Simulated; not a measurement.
Br2+, 33 electrons, occupied as [Ar] 3d10 4s2 4p3 (the NIST ground configuration). All-electron calculation, scalar-relativistic Kohn-Sham, r2SCAN, spin-polarised, spherical densities, finite nucleus; open shells are filled with parallel spins first; meta-GGA in the generalised Kohn-Sham scheme; Fermi nuclear charge, rms radius 4.1629 fm. Program: a radial shooting solver on a logarithmic mesh with Libxc functionals.

Normalised radial functions P(r) = r R(r), r in bohr:

```
   r/bohr * 3p down, o 3d up, + 4p down (the largest magnitude, 1.39, reaches the edge; | marks zero, & curves that meet)
 0.003161                             &
 0.004715                             &
 0.007034                             &
  0.01041                             &*
  0.01553                             o+*
  0.02317                             o+  *
  0.03429                             o +   *
  0.05115                             |o +      *
  0.07631                             |  o+         *
   0.1129                             |   + o        *
   0.1685                             | +     *   o
   0.2513                    *     +  |                  o
   0.3719     *                +      |                        o
   0.5549  *                     +    |                       o
   0.8278             *               |    +          o
    1.225                        *    |      o      +
    1.828                            *| o            +
    2.726                             &        +
    4.035                             & +
    6.019                             &
```

3p down: eigenvalue -201.39 eV, 1 radial node at r = 0.207 bohr, <r> = 0.563 bohr, 90 % of the charge inside 0.858 bohr. 3d up: eigenvalue -92.117 eV, 0 radial nodes, <r> = 0.590 bohr, 90 % of the charge inside 0.972 bohr. 4p down (empty): eigenvalue -25.575 eV, 2 radial nodes at r = 0.201, 0.697 bohr, <r> = 1.83 bohr, 90 % of the charge inside 2.73 bohr.

Time and hardware: the run behind this needed 0.18 s (wall time) on one thread (processor not recorded).
